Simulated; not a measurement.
`FBBF` + ethanol → `CCOBF` + `BF`  (cleavage of the B–B bond)

Computed with an electronic-structure code on PBE0-D4/def2-TZVP structures; ΔE is electronic, products minus reactants. CCSD(T)/CBS is the MP2 limit (def2-TZVPP, def2-QZVPP) plus CCSD(T) − MP2 in def2-TZVPP, frozen cores. This one scheme is used for every species. Functionals use def2-TZVPP. B3LYP here is the variant with VWN-RPA as its local correlation; programs differ in this. Each species was taken in one conformer, which may not be the lowest.

```json
{"level": "r2SCAN-D4", "ΔE (eV)": "-2.05", "difference from CCSD(T)/CBS": "-0.03"}
{"level": "BHLYP-D4", "ΔE (eV)": "-2.09", "difference from CCSD(T)/CBS": "-0.07"}
{"level": "ωB97M-V", "ΔE (eV)": "-2.05", "difference from CCSD(T)/CBS": "-0.03"}
{"level": "PBE-QIDH", "ΔE (eV)": "-2.04", "difference from CCSD(T)/CBS": "-0.02"}
{"level": "B3LYP", "ΔE (eV)": "-2.01", "difference from CCSD(T)/CBS": "0.01"}
{"level": "CAM-B3LYP", "ΔE (eV)": "-2.06", "difference from CCSD(T)/CBS": "-0.04"}
{"level": "LC-ωPBE", "ΔE (eV)": "-1.95", "difference from CCSD(T)/CBS": "0.07"}
{"level": "RPA@PBE/def2-TZVPP", "ΔE (eV)": "-2.00", "difference from CCSD(T)/CBS": "0.02"}
{"level": "MP2/def2-SVP", "ΔE (eV)": "-2.29", "difference from CCSD(T)/CBS": "-0.27"}
{"level": "CCSD(T)/def2-SVP", "ΔE (eV)": "-2.21", "difference from CCSD(T)/CBS": "-0.19"}
{"level": "HF/def2-TZVPP", "ΔE (eV)": "-2.10", "difference from CCSD(T)/CBS": "-0.08"}
{"level": "MP2/def2-TZVPP", "ΔE (eV)": "-2.12", "difference from CCSD(T)/CBS": "-0.10"}
{"level": "CCSD(T)/def2-TZVPP", "ΔE (eV)": "-2.04", "difference from CCSD(T)/CBS": "-0.02"}
{"level": "MP2/def2-QZVPP", "ΔE (eV)": "-2.10", "difference from CCSD(T)/CBS": "-0.08"}
{"level": "SCS-MP2/def2-QZVPP", "ΔE (eV)": "-2.08", "difference from CCSD(T)/CBS": "-0.06"}
{"level": "MP2/CBS(def2)", "ΔE (eV)": "-2.09", "difference from CCSD(T)/CBS": "-0.07"}
{"level": "CCSD(T)/CBS", "ΔE (eV)": "-2.02", "difference from CCSD(T)/CBS": "0"}
```

Largest T1 diagnostic among the species: 0.014.

From BLYP to BHLYP (50 % exact exchange), in def2-TZVPP and without D4, ΔE moves by −0.10 eV. At CCSD(T), def2-SVP lies −0.19 eV from the extrapolated value and def2-TZVPP −0.03 eV. Leaving LDA and LC-ωPBE aside and taking each functional with its dispersion term where it has one, the values, not all of them listed here, spread over 0.20 eV, from BHLYP-D4 to revPBE-D4. LDA lies −0.14 eV from PBE without D4.

CCSD(T)/CBS has its own doubt, a few kJ/mol and more with outer-core shells, so smaller differences from it don't rank the levels.

Wall times of runs on species here (4 to 11 atoms): LC-wPBE/def2-TZVPP single point, 1.2 s on 2 threads; PBE-D4/def2-TZVPP single point (4 runs), 0.4 to 2.1 s each on 2 to 4 threads; BHLYP-D4/def2-TZVPP single point (4 runs), 0.35 to 2.3 s each on 2 to 4 threads; B97M-V/def2-TZVPP single point (4 runs), 1.1 to 8 s each on 2 to 4 threads; MP2/def2-QZVPP single point (3 runs), 7 to 20 s each on 2 to 4 threads; PBE0-D4/def2-TZVP vibrational analysis (4 runs), 2.1 s to 2 min each on 2 to 4 threads. The processor was Arm Neoverse V2 (where recorded). Some hosts were shared, and the program was a development build.
